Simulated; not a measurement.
Reactions of BGeH9Si2 (`[BH2][GeH2][SiH2][SiH3]`).

Isolated molecules relaxed with PBE0-D4/def2-TZVP; ΔE leaves out vibrations. CCSD(T)/CBS adds triple-zeta CCSD(T) − MP2 to the extrapolated MP2 energy (def2 sets, frozen cores). This one scheme is used for every species. DFT in def2-TZVPP. B3LYP here is the variant with VWN-RPA as its local correlation; programs differ in this. For Ge outer-core shells are correlated without core-valence functions, which leaves a few kJ/mol of doubt a bond. Scalar relativity is left out up to krypton. Each species was taken in one conformer, which may not be the lowest.

```csv
reaction,CCSD(T)/CBS(def2) (kJ/mol)
`[BH2][GeH2][SiH2][SiH3]` + `[SiH3]OBCl` → `[SiH3][SiH2]OBCl` + `[BH2][GeH2][SiH3]`,17
`[BH2][GeH2][SiH2][SiH3]` + CH₃OH → `[BH2][GeH2][O]C` + `[SiH3][SiH3]`,9
`[BH2][GeH2][SiH2][SiH3]` → `[BH2][GeH2][SiH3]` + `[SiH2]`,245
`[BH2][GeH2][SiH2][SiH3]` + H₂ → `[SiH3][SiH2][GeH3]` + BH₃,?
`[BH2][GeH2][SiH2][SiH3]` → `[SiH3][SiH2][BH][GeH3]`,31
`[BH2][GeH2][SiH2][SiH3]` + `O[Si](O)(F)O[SiH3]` → `O[Si](F)(O[SiH3])O[SiH3]` + `[BH2][GeH2][SiH3]`,-95
`[BH2][GeH2][SiH2][SiH3]` → `B[SiH2][SiH3]` + `[GeH2]`,206
`[BH2][GeH2][SiH2][SiH3]` + `CBN[SiH3]` → `CBN([SiH3])[SiH3]` + `[BH2][GeH2][SiH3]`,-30
`[BH2][GeH2][SiH2][SiH3]` + `CBNC` → `BN(C)BC` + `[SiH3][SiH2][GeH3]`,?
`[BH2][GeH2][SiH2][SiH3]` + H₂ → `[BH2][GeH2][SiH3]` + SiH₄,?
```

Question: Fill in the missing values. (An estimate is asked.)

Answer: The calculation gave: `[BH2][GeH2][SiH2][SiH3]` + H₂ → `[SiH3][SiH2][GeH3]` + BH₃: -15.7 kJ/mol; `[BH2][GeH2][SiH2][SiH3]` + `CBNC` → `BN(C)BC` + `[SiH3][SiH2][GeH3]`: -105.3 kJ/mol; `[BH2][GeH2][SiH2][SiH3]` + H₂ → `[BH2][GeH2][SiH3]` + SiH₄: -11.2 kJ/mol.

Largest T1 diagnostic: 0.014, for `[SiH3][SiH2][BH][GeH3]`.

Wall-clock times of runs on species here (2 to 15 atoms): PBE0-D4/def2-TZVPP single point (21 runs), 0.05 to 9.5 s each on 2 to 4 threads, plus one NVIDIA H100 GPU for 2 of the runs; PBE0-D4/def2-TZVP vibrational analysis (15 runs), 0.15 s to 3.5 min each on 2 to 4 threads, plus one NVIDIA H100 GPU for one of the runs. They ran on various AMD EPYC, Arm Neoverse and Intel Xeon processors (where recorded). Some hosts and some GPUs were shared, so the times are rough. The program was a development build.
